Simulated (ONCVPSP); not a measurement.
**LDA (Perdew-Wang 92) ONCV dataset for B (Z = 5), scalar-relativistic all-electron reference.**

The input file (ONCVPSP 4.0.1):

```
# ATOM AND REFERENCE CONFIGURATION
# atsym  z   nc   nv     iexc    psfile
  B 5.00    1    2  -001012      upf
#
#   n    l    f
    1    0    2.00
    2    0    2.00
    2    1    1.00
#
# PSEUDOPOTENTIAL AND OPTIMIZATION
# lmax
    1
#
#   l,   rc,      ep,       ncon, nbas, qcut
    0    1.65    0.00    3    8    3.30
    1    2.05    0.00    4    8    4.10
#
# LOCAL POTENTIAL
# lloc, lpopt,  rc(5),   dvloc0
    4    5    1.35    1.00
#
# VANDERBILT-KLEINMAN-BYLANDER PROJECTORs
# l, nproj, debl
    0    2    2.90
    1    2    3.30
#
# MODEL CORE CHARGE
# icmod, fcfact, rcfact
    0    0.00    0.00
#
# LOG DERIVATIVE ANALYSIS
# epsh1, epsh2, depsh
   -2.00    5.00    0.02
#
# OUTPUT GRID
# rlmax, drl
    6.00    0.01
#
# TEST CONFIGURATIONS
# ncnf
    4
# nvcnf
#   n    l    f
    2
    2    0    2.00
    2    1    0.00
#
    2
    2    0    1.00
    2    1    0.00
#
    2
    2    0    2.00
    2    1    0.50
#
    2
    2    0    1.00
    2    1    2.00
#
```

Command:

```bash
oncvpsp.x < B.dat > B.out
```

The program printed (shortened: citation, most of the input echo, consistency checks and plot data are left out):

```
ONCVPSP  (Optimized Norm-Conservinng Vanderbilt PSeudopotential)
scalar-relativistic version 4.0.1

#   n    l    f        energy (Ha)
    1    0    2.00    -6.5660007E+00
    2    0    2.00    -3.4484330E-01
    2    1    1.00    -1.3653230E-01

Reference configufation results
  iterations    21
  all-electron total energy (Ha)   -2.43506168D+01

Begin loop to  construct optimized pseudo wave functions
and semi-local pseudopoentials for all angular momenta

   Wellstate for l =  0  n =  4
     eigenvalue =   2.5552
     asymptotic potential =   3.0552
     half-point radius =  3.2704

Calculating optimized projector #   1

 for l=   0

    Fraction of norm inside rc  0.417374
    Optimizing pswf for qcut=   3.31 a_B^-1,  ecut=   5.48 Ha
    Residual kinetic energy error=  2.13D-03 Ha

    Energy error per electron        Cutoff
         Ha          eV             Ha
         0.01000     0.27211        1.60
         0.00100     0.02721       10.70
         0.00010     0.00272       67.54

Calculating optimized projector #   2

 for l=   0

    Fraction of norm inside rc  0.116563
    Optimizing pswf for qcut=   3.31 a_B^-1,  ecut=   5.48 Ha
    Residual kinetic energy error=  3.93D-02 Ha

    Energy error per electron        Cutoff
         Ha          eV             Ha
         0.01000     0.27211        7.89
         0.00100     0.02721       31.44
         0.00010     0.00272       86.80
         0.00001     0.00027      123.14

   Wellstate for l =  1  n =  5
     eigenvalue =   3.1635
     asymptotic potential =   3.6635
     half-point radius =  4.0009

Calculating optimized projector #   1

 for l=   1

    Fraction of norm inside rc  0.504867
    Optimizing pswf for qcut=   4.10 a_B^-1,  ecut=   8.39 Ha
    Residual kinetic energy error=  1.46D-03 Ha

    Energy error per electron        Cutoff
         Ha          eV             Ha
         0.01000     0.27211        6.08
         0.00100     0.02721        9.47
         0.00010     0.00272       42.08
         0.00001     0.00027       50.86

Calculating optimized projector #   2

 for l=   1

    Fraction of norm inside rc  0.180835
    Optimizing pswf for qcut=   4.10 a_B^-1,  ecut=   8.39 Ha
    Residual kinetic energy error=  5.71D-02 Ha

    Energy error per electron        Cutoff
         Ha          eV             Ha
         0.01000     0.27211       13.26
         0.00100     0.02721       55.75
         0.00010     0.00272       65.55
         0.00001     0.00027       83.11

Construct Vanderbilt / Kleinmman-Bylander projectors

B matrix Hermiticity error, ll=   0
   1   2   -9.3753E-05

  Orthonormal projector coefficients  4.4693E+00  1.2998E+00

B matrix Hermiticity error, ll=   1
   1   2    7.2170E-06

  Orthonormal projector coefficients -2.9028E+00 -8.7330E-01

Pseudoatom total energy   -2.580528

Diagnostic tests using Vanderbilt-Kleinman-Bylander pseudopotentials
  1 or more projectors used as specified by nproj input data

   l    rcore       rmatch      e in        delta e   norm test  slope test

   0   1.6575111   1.7078368  -0.3448433   0.0000898   1.0000912   1.0012828
   0   1.6575111   1.7078368   2.5551567   0.0001801   0.9999974   0.9999974

   1   2.0558137   2.1182327  -0.1365323  -0.0000005   1.0000011   1.0000072
   1   2.0558137   2.1182327   3.1634677   0.0000193   1.0000185   1.0000185

 Testing for bound ghosts
   n   l    E NL Schr. Eq   E Basis Diag.   E Cutoff

   1   0       -0.344753       -0.336551     94.96

   2   1       -0.136533       -0.130386     71.34

 Testing for highly-localized positive-energy ghosts
       l    <radius>/rc     E Basis Diag.   E Cutoff

Test configuration 0

   n   l     f        eae           eps        diff
   1   0  2.0000   -6.56600070
   2   0  2.0000   -0.34484330   -0.34475347    8.98D-05
   2   1  1.0000   -0.13653230   -0.13653281   -5.13D-07

    Total energies and differences
      AE_ref= -2.43506168D+01  AE_tst= -2.43506168D+01  dif=  0.00D+00
      PS_ref= -2.58052781D+00  PS_tst= -2.58052781D+00  dif=  1.33D-15
      PSP excitation error= -1.33D-15

Test configuration 1

   n   l     f        eae           eps        diff
   1   0  2.0000   -7.04581955
   2   0  2.0000   -0.71333637   -0.71050985    2.83D-03

    Total energies and differences
      AE_ref= -2.43506168D+01  AE_tst= -2.40448129D+01  dif=  3.06D-01
      PS_ref= -2.58052781D+00  PS_tst= -2.27662523D+00  dif=  3.04D-01
      PSP excitation error=  1.90D-03

Test configuration 2

   n   l     f        eae           eps        diff
   1   0  2.0000   -7.68536116
   2   0  1.0000   -1.15148323   -1.14533686    6.15D-03

    Total energies and differences
      AE_ref= -2.43506168D+01  AE_tst= -2.31151283D+01  dif=  1.24D+00
      PS_ref= -2.58052781D+00  PS_tst= -1.35108997D+00  dif=  1.23D+00
      PSP excitation error=  6.05D-03

Test configuration 3

   n   l     f        eae           eps        diff
   1   0  2.0000   -6.78118468
   2   0  2.0000   -0.51641746   -0.51579607    6.21D-04
   2   1  0.5000   -0.30098290   -0.29955395    1.43D-03

    Total energies and differences
      AE_ref= -2.43506168D+01  AE_tst= -2.42425643D+01  dif=  1.08D-01
      PS_ref= -2.58052781D+00  PS_tst= -2.47274575D+00  dif=  1.08D-01
      PSP excitation error=  2.70D-04

Test configuration 4

   n   l     f        eae           eps        diff
   1   0  2.0000   -6.60349646
   2   0  1.0000   -0.36184602   -0.36241558   -5.70D-04
   2   1  2.0000   -0.15235902   -0.15318276   -8.24D-04

    Total energies and differences
      AE_ref= -2.43506168D+01  AE_tst= -2.41417005D+01  dif=  2.09D-01
      PS_ref= -2.58052781D+00  PS_tst= -2.37175461D+00  dif=  2.09D-01
      PSP excitation error=  1.43D-04
```

The run took about 1.5 s on one core of a shared server CPU.
